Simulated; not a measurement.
Spin polarisation of the 5d7 shell in Ir. Start: [Xe] 4f14 5d(up 3.5, down 3.5) 6s2; electrons of 5d are moved from spin down to spin up, other shells keep equal spins. All-electron calculation, scalar-relativistic Kohn-Sham, LDA (Slater exchange, Perdew-Wang correlation), spin-polarised, spherical densities, finite nucleus; Fermi nuclear charge, rms radius of each element as measured or else 0.836 A^(1/3) + 0.57 fm. Program: a radial shooting solver on a logarithmic mesh with Libxc functionals. Estimate the energy gained and the exchange splitting at a moment of 3 Bohr magnetons.

Answer. At moment 3 the spin-polarisation energy is -1.209 eV and the 5d exchange splitting 1.617 eV, that is 0.539 eV per Bohr magneton; E = -I m^2/4 would give I = 0.537 eV.

Timing: of two timed runs behind this, the shorter took 0.32 s of wall time and the longer 0.33 s, on one thread (processor not recorded).
